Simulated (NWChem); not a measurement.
System: GaH3SF2; SMILES of its parts S.[F][GaH][F]

Here is an NWChem input.

```
start job
memory heap 200 mb stack 900 mb global 1100 mb
geometry units angstroms noautoz
  Ga     0.004457     0.647150    -0.330900
  H     -0.006693     1.049340    -1.824623
  F      1.460520     0.757081     0.665744
  F     -1.434619     0.762792     0.689333
  S      0.002822    -1.928347    -0.050882
  H      0.994666    -1.704676     0.843592
  H     -0.971321    -1.702523     0.862296
end
basis spherical
  Ga library def2-svp
  H library def2-svp
  F library def2-svp
  S library def2-svp
end
dft
  xc n12
  iterations 150
  mulliken
end
task dft energy
```

The geometry was optimised at PBE0/def2-SVP.

Problem. What results follow from this input? (N12/def2-SVP.) Quantities: energy (Ha); highest occupied level (eV); orbital gap (eV); dipole (D).

Solution. 
```yaml
energy (Ha): -2524.99
highest occupied level (eV): -7.38
orbital gap (eV): 6.38
dipole (D): 3.23
```
